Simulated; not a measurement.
`FC1=CCC1(F)F` at its PBE0-D4/def2-TZVP geometry, where that method's forces vanish. Charge 0, multiplicity 1.

```xyz
10

F     0.7974   -2.2314   -0.4379
C     0.3081   -1.0624   -0.0953
C    -0.4329   -0.6173    0.9119
C    -0.4373    0.8125    0.3922
C     0.4249    0.2707   -0.7716
F    -0.1274    0.3699   -1.9993
F     1.6677    0.7888   -0.8648
H    -0.8773   -1.0754    1.7831
H    -1.4057    1.1991    0.0703
H     0.0824    1.5455    1.0113
```

Task: What forces (eV/Å) does ωB97M-V/def2-TZVPP give on these atoms? (An estimate is asked.)

Result: the program gave:
```
F1   0.122 -0.279 -0.090
C2  -0.192  0.214  0.227
C3   0.025 -0.230  0.044
C4  -0.086  0.306  0.026
C5  -0.091 -0.026  0.148
F6  -0.108  0.010 -0.217
F7   0.226  0.088 -0.004
H8   0.045  0.030 -0.083
H9   0.095 -0.041  0.016
H10 -0.037 -0.071 -0.067
```

Wall times of runs on this molecule (10 atoms): PBE0-D4/def2-TZVPP single point, 3 s; PBE0-D4/def2-TZVP vibrational analysis, 2.9 min. They ran on 4 threads of Arm Neoverse V1. The hosts were shared with other jobs. The program was a development build.
